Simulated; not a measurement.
Reactions of C$_{2}$H$_{6}$BFO (`COCBF`).

Computed with an electronic-structure code on PBE0-D4/def2-TZVP structures; ΔE is electronic, products minus reactants. CCSD(T)/CBS is the MP2 limit (def2-TZVPP, def2-QZVPP) plus CCSD(T) − MP2 in def2-TZVPP, frozen cores. This one scheme is used for every species. Functionals use def2-TZVPP. Each species was taken in one conformer, which may not be the lowest.

| reaction | PBE-D4 (eV) | r2SCAN-D4 (eV) | ωB97M-V (eV) | CCSD/CBS(def2) (eV) | CCSD(T)/CBS(def2) (eV) |
| --- | --- | --- | --- | --- | --- |
| `COCBF` + BH₃ → `BBCOC` + H–F | 1.28 | 1.41 | 1.51 | 1.46 | 1.44 |
| `COCBF` + dimethylamine → `CN(C)BF` + dimethyl ether | -1.56 | -1.59 | -1.56 | -1.57 | -1.58 |
| `COCBF` + `N=CO` → `O/C=N/BF` + dimethyl ether | -1.03 | -1.04 | -0.97 | -0.95 | -0.95 |
| `COCBF` + `C=N` → `COCBC=N` + H–F | 1.33 | 1.42 | 1.41 | 1.34 | 1.32 |
| `COCBF` + `O[SiH2]SS` → `O[SiH2]SBF` + `COCS` | -0.88 | -0.93 | -0.85 | -0.87 | -0.89 |
| `COCBF` + `C[SiH2]CF` → `C[SiH2]C(F)BF` + dimethyl ether | -0.18 | -0.18 | -0.16 | -0.14 | -0.15 |

Largest T1 diagnostic: 0.015, for `O/C=N/BF`.

Wall times of runs on species here: PBE0-D4/def2-TZVP vibrational analysis (10 runs), 1.2 s to 3.1 min each. They ran on 2 to 4 threads of various Arm Neoverse and Intel Xeon processors (where recorded). Some shared hosts; development build.
